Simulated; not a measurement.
Reactions of C2H4Br2, SMILES `BrCCBr`.

Calculated with an electronic-structure code (gas phase, PBE0-D4/def2-TZVP geometries, no zero-point term in ΔE). CCSD(T)/CBS is the MP2 limit (def2-TZVPP, def2-QZVPP) plus CCSD(T) − MP2 in def2-TZVPP, frozen cores. This one scheme is used for every species, atoms too. Functionals use def2-TZVPP. No spin–orbit coupling; open shells (•) take unrestricted orbitals. Spin–orbit coupling would lower the free atoms: a little for C; clearly for Br. Elements past krypton have def2 core potentials. For Br, I outer-core shells are correlated without core-valence functions, so the limit isn't a true one: a few kJ/mol of doubt a bond, and 10 to 20 or more in all where bonds break to atoms. Scalar relativity is left out up to krypton. One conformer a species, not always the lowest.

```
                                    reaction  PBE0-D4 (eV)  HF/CBS(def2) (eV)
`BrCCBr` + `[AlH3]` → `[AlH2][CH2]CBr` + HBr         -0.50              -0.39
                     `BrCCBr` → 2 `[CH2]Br`•          4.00               2.87
                `BrCCBr` + H₂ → `CCBr` + HBr         -0.76              -0.96
      `BrCCBr` + `CCCCC` → `CCCCCCCBr` + HBr         -0.13              -0.03
      `BrCCBr` → `BrCBr` + `[CH2]` (triplet)          4.74               3.31
                       `BrCCBr` → `CC(Br)Br`          0.11               0.23
            `BrCCBr` + HBr → `BrCBr` + `CBr`          0.42               0.42
              `BrCCBr` → 2 Br• + 2 C• + 4 H•         28.37              20.44
              `BrCCBr` + HI → `BrCI` + `CBr`          0.33               0.37
           `BrCCBr` + `BO` → `OBCBr` + `CBr`         -0.45              -0.44
```

Give the CCSD(T)/CBS values in the same order. (Best estimate.)

Computed: -0.46, 4.19, -0.72, -0.15, 4.80, 0.10, 0.45, 28.24, 0.30, -0.39 eV.

Largest T1 diagnostic: 0.014, for `BO`.

Wall times of runs on species here (2 to 23 atoms): PBE0-D4/def2-TZVPP single point (17 runs), 0.05 to 11 s each on 2 to 4 threads, plus one NVIDIA H100 GPU for 2 of the runs; PBE0-D4/def2-TZVP vibrational analysis (13 runs), 0.15 s to 1.9 min each on 2 to 4 threads. They ran on various AMD EPYC and Arm Neoverse processors (where recorded). Some hosts and some GPUs were shared, so the times are rough. The program was a development build.
